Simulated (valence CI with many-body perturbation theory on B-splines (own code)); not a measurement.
# Md⁷⁸⁺: one-electron terms

Method: valence CI with perturbative core correlation (CI+MBPT): five valence electrons over a frozen Dirac-Fock core [Ar], a basis of 7 s, 7 p, 8 d, 6 f, 4 g, 1 h functions for each j, with the one-electron correlation potential Σ1, the two-electron term Σ2, the three-electron term Σ3, Breit, model QED; selected CI, second order for the rest (own B-spline code, finite nucleus).

The last digits are not significant, and no measured levels were compared; by estimate large intervals hold to a few tenths of a per cent, small ones and those within an open d or f shell to about a per cent. Only levels of the ground parity were solved; by the run's estimate the other parity begins above the list, which can be wrong where configurations are misplaced.

These are the spectroscopic orbitals of the CI (the correlating ones are not listed), shaped by the core and the other valence electrons. h is the expectation value of the core's Dirac-Fock operator, without the valence repulsion; Σ1 is computed up to l = 3 at one energy for each symmetry, that of its lowest orbital but kept below the first core excitation, so for empty shells it is not the orbital's own correlation shift; Breit and QED include the response of the core.

```
Orbital  h (hartree)  Σ1 (cm⁻¹)  Breit (cm⁻¹)  QED (cm⁻¹)  ⟨r⟩ (bohr)
  4s1/2      -267.39      -9903         57647       45455      0.2389
  5s1/2       -163.8      -3736         27320       22272      0.3906
  6s1/2       -110.5      -1862         14765       12398      0.5809
  4p1/2      -262.06     -12055         91398        8213      0.2323
  5p1/2      -161.16      -4412         44294        4078      0.3857
  6p1/2      -109.02      -2194         23839        2287      0.5778
  4p3/2      -238.51      -9864         41968        9324      0.2575
  5p3/2      -149.62      -3909         21151        4766      0.4169
  6p3/2      -102.53      -1998         13905        2721      0.6155
  3d3/2       -425.1     -23938        103120       -4964      0.1124
  4d3/2      -231.87     -12294         39817       -1138      0.2393
  5d3/2      -146.39      -4848         19656        -451      0.4028
  3d5/2      -412.89     -18050         55793         869      0.1176
  4d5/2      -227.02     -10835         21785         965      0.2455
  5d5/2      -143.94      -4161         10761         581      0.4105
  4f5/2      -221.35     -29607          7977       -1542      0.2151
  5f5/2       -141.3     -11394          3540        -728      0.3825
  4f7/2      -219.45     -20004          2052        -440      0.2181
  5f7/2       -140.3      -7787          1135        -169      0.3861
  5g7/2      -138.75                      758        -256      0.3422
  5g9/2      -138.24                     54.4        30.0      0.3442
```

Among the shells of the start configuration 3d5, Σ1 is largest in size for 3d3/2, where it is 0.026 % of h.

Lowest root of each symmetry, sizes in configuration state functions:

```csv
J,Parity,Roots,Reference,Variational,Second order,Change by selected CI (cm⁻¹),Change by second order (cm⁻¹)
1/2,even,1,39,13055,6484,-27629,-7
3/2,even,2,67,22533,57738,-25084,-8
5/2,even,3,81,23283,66775,-26065,-16
7/2,even,2,72,23043,24565,-24142,-37
9/2,even,1,56,22543,21480,-25012,-25
11/2,even,1,35,20502,15752,-23390,-11
```

Run time: the calculation behind this needed 72 s of wall time on one thread of Arm Neoverse V1. The host was shared with other jobs.
